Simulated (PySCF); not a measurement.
# [Ra(H2O)3]2+: from a saddle point downhill

PySCF 2.14.0, RKS PBE0, Ra CRENBL with ECP78, O def2-SVP, H def2-SVP; non-relativistic Hamiltonian with scalar-relativistic core potentials where named; density fitting; no spin-orbit coupling. Relaxed within the symmetry of its start, the geometry (D3h) is

```xyz
10

Ra    0.0000    0.0000    0.0000
O     2.7461    0.0000    0.0000
H     3.3503    0.0000    0.7599
H     3.3503    0.0000   -0.7599
O    -1.3730    2.3782    0.0000
H    -1.6751    2.9015    0.7599
H    -1.6751    2.9015   -0.7599
O    -1.3731   -2.3782    0.0000
H    -1.6752   -2.9015    0.7599
H    -1.6752   -2.9015   -0.7599
```

and its lowest harmonic modes are -96, -92, -92, -21, -12, -12 cm⁻¹ (negative: unstable). It was moved along the lowest mode and relaxed again, within the group D3 that the move left.

Where does it end, and how much lower?

In D3, 0.025 eV lower, after 20 steps:
```xyz
10

Ra    0.0000    0.0000    0.0000
O     2.7382    0.0000    0.0000
H     3.3418    0.6222    0.4372
H     3.3418   -0.6223   -0.4372
O    -1.3691    2.3713    0.0000
H    -2.2098    2.5830    0.4372
H    -1.1320    3.2052   -0.4372
O    -1.3691   -2.3713    0.0000
H    -1.1321   -3.2052    0.4372
H    -2.2098   -2.5830   -0.4372
```

How do the contacts change?


```
     contact  saddle (Å)  end (Å)
Ra1–O2 (H2O)       2.746    2.738
Ra1–O5 (H2O)       2.746    2.738
Ra1–O8 (H2O)       2.746    2.738
```


Is the end a minimum?

Yes, as far as the noise of the softest modes lets one tell (those above −25 cm⁻¹ count as noise); lowest modes -22, -22, -22, 23, 23, 87 cm⁻¹.

State: singlet.

Time and hardware: 4 timed runs behind this (inputs of 10 atoms) took 23 to 88 s of wall time each, on 2 threads of Arm Neoverse V1. The hosts were shared with other jobs.
